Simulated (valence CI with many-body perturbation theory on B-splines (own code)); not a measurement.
Values are calculated unless marked as measured or tabulated.
# Og⁶⁸⁺: magnetic and hyperfine properties of the levels

Method: relativistic CI+MBPT: four valence electrons over a frozen Dirac-Fock core [Kr] 4d10, radial functions for each j: 7 s, 7 p, 7 d, 7 f, 4 g, 2 h, with the one-electron correlation potential Σ1, the two-electron term Σ2, the three-electron term Σ3, Breit, model QED; selected CI, second order for the rest, scaled by the run's own slope (own B-spline code, finite nucleus).

The last digits are not significant, and no measured levels were compared; by estimate large intervals hold to a few tenths of a per cent, small ones and those within an open d or f shell to about a per cent. The list stops below the first excitations out of the core. The start configuration was taken from a lighter ion of the sequence.

A/g_I is the dipole constant over the nuclear g factor μ/I (μ in nuclear magnetons, uniformly magnetised nucleus), B/Q the quadrupole constant per barn. Both hold the static response of the core; the bare values leave it out. Large factors of s and p1/2 electrons are usually good to 5 to 10 %; those of open d and f shells near neutrality can be off by tens of per cent, and small factors of p3/2, d and f electrons come from cancelling terms and can be off by a factor of two or in sign, in half-filled shells by more. B is blank for J = 1/2, where it vanishes, and for nearly pure S terms. Energies count from the lowest level. Levels with J = 0 are left out.

Levels are named by their leading jj configuration (3d3/2^4 stands for four electrons in 3d with j = 3/2), which in mixed levels can hold well under half, so a name can repeat and another be missing. Letters in brackets count levels of one name in rising energy.

```csv
Level,E (cm⁻¹),g,A/g_I (MHz),A/g_I bare,B/Q (MHz/b),B/Q bare
(4f5/2^4) J=4,0,0.805,36700,36300,-32400,-28700
(4f5/2^4) J=2,63739,0.844,35500,35900,25500,22600
(4f5/2^3 4f7/2) J=5 [a],428110,0.950,27900,28600,-22400,-20000
(4f5/2^3 4f7/2) J=4 [a],462230,0.934,29600,30500,-27900,-24300
(4f5/2^3 4f7/2) J=1 [a],481100,0.292,69800,66500,5760,4950
(4f5/2^3 4f7/2) J=6 [a],488130,0.955,28000,28900,950,555
(4f5/2^3 4f7/2) J=7,493000,0.968,27500,28600,22600,19200
(4f5/2^3 4f7/2) J=8,496250,0.978,27000,28200,44900,38300
(4f5/2^3 4f7/2) J=3 [a],497630,0.924,30500,31300,-28600,-24800
(4f5/2^3 4f7/2) J=2 [a],502730,0.789,38300,38100,-11800,-10000
(4f5/2^3 4f7/2) J=3 [b],512390,1.074,20500,22100,31900,27800
(4f5/2^3 4f7/2) J=2 [b],530630,1.246,10900,14000,-13300,-12400
(4f5/2^3 4f7/2) J=5 [b],553240,1.027,23700,25200,7960,5970
(4f5/2^3 4f7/2) J=4 [b],592120,1.086,20100,22000,38700,33200
(4f5/2^3 4f7/2) J=1 [b],626460,1.488,-6610,-2710,10100,8650
(4f5/2^3 4f7/2) J=6 [b],657900,1.022,24300,25800,46900,40100
(4f5/2^3 4f7/2) J=4 [c],662810,1.042,22900,24500,17100,14600
(4f5/2^3 4f7/2) J=3 [c],700520,1.101,19000,20900,8720,7230
(4f5/2^3 4f7/2) J=5 [c],702270,1.052,22800,24700,75200,65600
(4f5/2^3 4f7/2) J=2 [c],704020,1.198,12300,14600,35200,30800
(4f5/2^2 4f7/2^2) J=6 [a],888090,1.026,23000,24200,-13100,-11700
(4f5/2^2 4f7/2^2) J=7 [a],923780,1.038,22900,24300,4690,3620
(4f5/2^2 4f7/2^2) J=8 [a],935700,1.045,22700,24300,22500,18700
(4f5/2^2 4f7/2^2) J=5 [a],945190,1.080,19900,21400,-12000,-11000
(4f5/2^2 4f7/2^2) J=4 [a],945840,0.989,26400,27600,-27000,-23100
(4f5/2^2 4f7/2^2) J=2 [a],957060,0.980,26500,27500,4010,3150
(4f5/2^2 4f7/2^2) J=3 [a],962030,0.963,27400,28200,-20300,-17600
(4f5/2^2 4f7/2^2) J=9,974180,1.024,23800,25200,62500,54000
(4f5/2^2 4f7/2^2) J=1 [a],975330,0.996,26000,27300,-3780,-3450
(4f5/2^2 4f7/2^2) J=2 [b],977750,1.325,4350,7460,5190,4490
(4f5/2^2 4f7/2^2) J=8 [b],983020,1.005,24900,26100,33500,29400
(4f5/2^2 4f7/2^2) J=4 [b],989880,1.202,12100,14400,10300,8130
(4f5/2^2 4f7/2^2) J=6 [b],1000200,1.017,24300,25600,-93.3,-83.3
(4f5/2^2 4f7/2^2) J=4 [c],1002700,1.102,17900,19400,20100,17500
(4f5/2^2 4f7/2^2) J=5 [b],1003700,1.018,24700,26200,-7710,-6710
(4f5/2^2 4f7/2^2) J=2 [c],1005300,0.718,43600,43300,2120,2380
(4f5/2^2 4f7/2^2) J=7 [b],1013100,1.022,24400,25900,20800,18000
(4f5/2^2 4f7/2^2) J=3 [b],1014200,1.163,14200,16200,14400,12600
```

The calculation behind this took 82 s on one thread of Intel Xeon at 2.3 GHz. The host was shared, so the time is rough.
